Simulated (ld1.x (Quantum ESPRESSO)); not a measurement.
## Configuration tests for Pu (PAW)

ld1.x (Quantum ESPRESSO) 7.5 input, shortened:

```
&input
   title='Pu', zed=94., rel=1, dft='PBE', iswitch=3,
   config='[Rn] 5f6 6d0 7s1.75 7p0.25'
 /
 &inputp
   pseudotype=3, lpaw=.true., tm=.true., lloc=-2, rcloc=1.95,
   nlcc=.false.,
   which_augfun='BG', rmatch_augfun=0.80
 /
8
6S  1  0   2.00   0.00  1.80  2.10  0.0
7S  2  0   1.75   0.00  1.80  2.10  0.0
6P  2  1   6.00   0.00  2.60  2.85  0.0
7P  3  1   0.25   0.00  2.60  2.85  0.0
5D  3  2  10.00   0.00  1.25  1.55  0.0
6D  4  2   0.00   0.00  1.25  1.55  0.0
5F  4  3   6.00   0.00  0.95  1.25  0.0
5F  4  3   0.00   1.80  0.95  1.25  0.0
 &test
   configts(1)='5d10 5f6 6s2 6p6 6d0 7s1.75 7p0.25'
 /
```

Energies are relative to the spin-unpolarised reference configuration 5d10 5f6 6s2 6p6 6d0 7s1.75 7p0.25; without spin polarisation the order of configurations can differ from experiment. Not all tests gave a result: test run stopped at test 6 of 7 (negative rho).

```csv
valence configuration,charge,ΔE all-electron (eV),error AE − PS (meV)
5d10 5f6 6s2 6p6 6d0 7s2 7p0,0,-0.728,+0.7
5d10 5f6 6s2 6p6 6d0 7s1 7p0,+1,5.599,-10
5d10 5f6 6s2 6p6 6d0 7s0 7p0,+2,17.320,-35
5d10 5f6 6s2 6p5 6d0 7s2 7p0,+1,26.151,-205
5d10 5f6 6s2 6p6 6d1 7s0 7p0,+1,7.798,-56
```

Cost: the calculation behind this took 3.9 s (wall time) on one thread (processor not recorded).
